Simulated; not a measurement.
The gradient vanishes at this geometry of CrF5.

```xyz
6

Cr     0.0000     0.0000     0.0629
F     -0.0013    -0.0013     1.7348
F      1.6659     0.0004    -0.4487
F      0.0004     1.6659    -0.4487
F     -1.6654     0.0003    -0.4501
F      0.0003    -1.6654    -0.4501
```
Charge 0, spin multiplicity 2.

Minimum or saddle, according to PBE-D3(BJ)/def2-TZVP, unrestricted?

First-order saddle, 68i cm⁻¹. Modes (cm⁻¹): 68i, 211, 211, 286, 324, 324 (the lowest ones). The lowest imaginary mode moves mainly F4, F3, F6, F5. Stepping along it and relaxing lowers the energy by 1.83 kcal/mol: the bonds are kept, in a shape that is trigonal bipyramidal (that point against this one: sorted bond angles differing by up to 33°), and the point group is then C2v (minimum). The finite-difference Hessian keeps the D3 coordination weights fixed. At the final point <S²> = 0.76. The multiplicity was held at 2; other spin states were not compared, and one may lie lower.
